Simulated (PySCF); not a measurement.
## CH5ClGe

CH5ClGe is a small molecule, neutral, singlet. The structure, one conformer, was relaxed in the gas phase by PBE0-D3(BJ)/def2-SVP. No frequency run checks that it is a minimum.

SMILES: [CH3][GeH2][Cl]

```xyz
8

Ge   -0.211    0.603   -0.532
C     0.391   -0.822    0.638
Cl   -2.061   -0.054   -1.462
H     0.780    0.882   -1.675
H    -0.540    1.895    0.235
H    -0.372   -1.027    1.402
H     1.328   -0.533    1.136
H     0.563   -1.737    0.054
```
Atoms count from 1 in this order.

Shieldings: GIAO PBE0/pcSseg-2. Shifts are against computed references at the same level: C TMS (σ 184.1 ppm), H TMS (σ 31.24 ppm). Core levels by delta-SCF with SCAN, pcX-2 on the ionised atom and pcseg-1 elsewhere, spin-free X2C (2p3/2 is the spin-free 2p value less a third of a first-order spin-orbit splitting); from the vacuum level, for chosen atoms.

Give the NMR and core-level values of the distinct atoms.


| atoms | bonded to | σ (ppm) | δ (ppm) | core level (eV) |
| --- | --- | --- | --- | --- |
| Ge1 | 1 C + 1 Cl + 2 H | 1352.8 | - | - |
| C2 | 1 Ge + 3 H | 182.5 | 1.7 | 1s 290.79 |
| Cl3 | 1 Ge | 1002.2 | - | 2p3/2 205.39 |
| H4 H5 | 1 Ge | 25.94 | 5.30 | - |
| H6 H7 H8 | 1 C | 30.60 | 0.64 | - |

Values are those of this one static structure, with the three H of a rotating XH3 group averaged; atoms that internal rotation interchanges would show their mean in an NMR spectrum.

By CAM-B3LYP/def2-SVPD (TDDFT singlets, Tamm-Dancoff triplets, ionisation by delta-SCF), where does absorption start, and what does vertical ionisation take?

The lowest singlet lies at 7.05 eV (f 0.020), the strongest of the first 6 at 8.41 eV (f 0.073), the lowest triplet at 6.58 eV; vertical ionisation takes 10.94 eV.

Shieldings and excitations lack spin-orbit coupling, which matters at and next to atoms heavier than Zn.

Cost: 3 timed runs behind this (inputs of 8 atoms) took 7.2 to 22 s of wall time each, on one thread of Arm Neoverse V2. Among them: PBE0/pcSseg-2 NMR shielding, 15 s; TDDFT CAM-B3LYP/def2-SVPD, 22 s. The times give a sense of scale, and aren't a controlled comparison. The hosts were shared, so the times are rough.
